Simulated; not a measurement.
Species: Cs V. Configuration: [Kr] 4d10 5s2 5p3. Calculated with a radial shooting solver on a logarithmic mesh with Libxc functionals: Dirac Kohn-Sham, exchange-only LDA, spin-unpolarised, spherical densities, point nucleus; open shells fill j = l - 1/2 first.

Normalised radial functions P(r) = r R(r) (large component), r in bohr:

```
   r/bohr * 4d5/2, o 5p3/2 (the largest magnitude, 1.21, reaches the edge; | marks zero, & curves that meet)
 0.002775                             &
 0.003672                             &
 0.004858                             &
 0.006428                             &
 0.008505                             &
  0.01125                             *o
  0.01489                             *o
  0.01954                             * o
  0.02586                             |* o
  0.03421                             |* o
  0.04527                             | * o
   0.0599                             |   *o
  0.07925                             |   o  *
   0.1049                             |o        *
   0.1376                           o |             *
   0.1821                       o     |              *
    0.241                       o     |           *
   0.3188                           o | *
   0.4218                  *          |    o
   0.5582      *                      |         o
   0.7385  *                          |      o
   0.9694      *                   o  |
    1.283              o*             |
    1.697          o            *     |
    2.245             o             * |
    2.971                     o       *
    3.931                          o  *
    5.201                             &
```

4d5/2: eigenvalue -114.13 eV, 1 radial node at r = 0.335 bohr, <r> = 0.838 bohr, 90 % of the charge inside 1.27 bohr. 5p3/2: eigenvalue -48.842 eV, 3 radial nodes at r = 0.116, 0.347, 0.894 bohr, <r> = 1.88 bohr, 90 % of the charge inside 2.70 bohr.

The calculation behind this took 0.17 s on one thread (processor not recorded).
